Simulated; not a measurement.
Reaction (formal exchange of groups at the Si–C bond): `O=C[SiH2]BO` + BH₃ → `B[SiH2]BO` + `C=O`

Isolated molecules relaxed with PBE0-D4/def2-TZVP; ΔE leaves out vibrations. CBS: MP2 limit from def2 TZ/QZ plus the TZ coupled-cluster correction, frozen cores. This one scheme is used for every species. DFT in def2-TZVPP. Each species was taken in one conformer, which may not be the lowest.

```
    level  ΔE (kJ/mol)
r2SCAN-D4          8.4
     PBE0          4.8
```

Task: What does CCSD(T)/CBS give? (Estimate.)

Result: Computed: +14.1 kJ/mol. The listed levels differ from it by -5.7, -9.3 kJ/mol.

Largest T1 diagnostic among the species: 0.017.

The D4 term adds +3.8 kJ/mol with B3LYP and +2.0 kJ/mol with PBE0; it sums over pairs of atoms, weighted by their polarisabilities, and B3LYP, whose exchange is more repulsive, gets the larger term.

B3LYP here is the variant with VWN-RPA as its local correlation; programs differ in this.

CCSD(T)/CBS has its own doubt, a few kJ/mol and more with outer-core shells, so smaller differences from it don't rank the levels.

Wall times of runs on species here (4 to 10 atoms): PBE0-D4/def2-TZVPP single point (4 runs), 0.35 to 2.4 s each; CCSD(T)/def2-TZVPP single point (4 runs), 0.85 s to 1.7 min each. They ran on 2 to 4 threads of Arm Neoverse V1 or Intel Xeon Platinum 8488C (where recorded). Some hosts were shared, and the program was a development build.
